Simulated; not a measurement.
Es XLIX, 51 electrons, occupied as [Kr] 4d10 5s2 5p3 (not the ground configuration). Calculated with a radial shooting solver on a logarithmic mesh with Libxc functionals: scalar-relativistic Kohn-Sham, SCAN, spin-polarised, spherical densities, finite nucleus; open shells are filled with parallel spins first; meta-GGA in the generalised Kohn-Sham scheme; Fermi nuclear charge, rms radius 5.85 fm (estimated from 0.836 A^(1/3) + 0.57 fm).

Radial electron density D(r) = 4 pi r^2 rho(r):

```
   r/bohr * D(r) (the largest magnitude, 200, reaches the edge; | marks zero)
 0.001267 |           *
 0.001406 |            *
  0.00156 |              *
 0.001731 |                *
 0.001905 |                 *
 0.002114 |                   *
 0.002346 |                     *
 0.002603 |                        *
 0.002865 |                          *
 0.003179 |                            *
 0.003528 |                              *
 0.003883 |                                *
 0.004309 |                                  *
 0.004781 |                                    *
 0.005305 |                                     *
 0.005839 |                                      *
 0.006479 |                                       *
  0.00719 |                                       *
 0.007914 |                                       *
 0.008781 |                                       *
 0.009744 |                                      *
  0.01081 |                                     *
   0.0119 |                                    *
  0.01321 |                                   *
  0.01465 |                                  *
  0.01626 |                                  *
   0.0179 |                                   *
  0.01986 |                                     *
  0.02204 |                                        *
  0.02426 |                                           *
  0.02691 |                                               *
  0.02986 |                                                  *
  0.03314 |                                                     *
  0.03648 |                                                      *
  0.04047 |                                                      *
  0.04491 |                                                    *
  0.04943 |                                                 *
  0.05485 |                                              *
  0.06086 |                                           *
  0.06753 |                                           *
  0.07434 |                                            *
  0.08249 |                                              *
  0.09153 |                                                 *
   0.1016 |                                                   *
   0.1118 |                                                  *
    0.124 |                                              *
   0.1376 |                                       *
   0.1515 |                                *
   0.1681 |                         *
   0.1865 |                      *
    0.207 |                       *
   0.2278 |                        *
   0.2528 |                          *
   0.2805 |                        *
   0.3088 |                     *
   0.3426 |                 *
   0.3802 |            *
   0.4218 |         *
   0.4643 |       *
   0.5152 |     *
   0.5717 |   *
   0.6344 |  *
   0.6983 | *
   0.7748 |*
   0.8597 *
   0.9464 *
     1.05 *
    1.165 *
    1.293 *
    1.423 *
```

D(r) has 4 maxima, at r = 0.00736, 0.0380, 0.103, 0.255 bohr, and minima at 0.0153, 0.0670, 0.194 bohr, inside which lie 1.81, 10.78, 28.93 electrons.

The calculation behind this needed 0.44 s (wall time) on one thread (processor not recorded).
